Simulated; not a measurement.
Basis-set series for `COBBr`. Total charge 0; spin multiplicity 1. The structure was optimised at the PBE0-D4/def2-TZVP level. It is one conformer, not always the lowest.

```json
{"functional": "PBE0-D4", "basis": "def2-TZVPP", "functions": "197", "energy (Eh)": "-2714.40765", "HOMO (eV)": "-8.15", "LUMO (eV)": "-0.48"}
{"functional": "PBE0-D4", "basis": "def2-QZVPP", "functions": "380", "energy (Eh)": "-2714.46839", "HOMO (eV)": "-8.17", "LUMO (eV)": "-0.55"}
{"functional": "ωB97M-V", "basis": "def2-TZVPP", "functions": "197", "energy (Eh)": "-2714.66522", "HOMO (eV)": "-10.39", "LUMO (eV)": "1.46"}
{"functional": "ωB97M-V", "basis": "def2-QZVPP", "functions": "380", "energy (Eh)": "-2714.72368", "HOMO (eV)": "-10.41", "LUMO (eV)": "1.27"}
```

**Question.** Give the rows for def2-SVP. (An estimate is asked.)

**Answer.** The program gave:
```csv
functional,basis,functions,energy (Eh),HOMO (eV),LUMO (eV)
PBE0-D4,def2-SVP,94,-2713.93671,-7.98,-0.25
ωB97M-V,def2-SVP,94,-2714.18937,-10.19,1.84
```

Positive LUMOs are unbound and depend on the basis. Scalar relativity is left out up to krypton.

Wall times of runs on this molecule (8 atoms): PBE0-D4/def2-SVP single point, 0.6 s; wB97M-V/def2-SVP single point, 2.1 s; PBE0-D4/def2-QZVPP single point, 3.5 s; wB97M-V/def2-TZVPP single point, 4.8 s; wB97M-V/def2-QZVPP single point, 7.5 s; PBE0-D4/def2-TZVP vibrational analysis, 51 s. They ran on 2 threads (processor not recorded). The program was a development build.
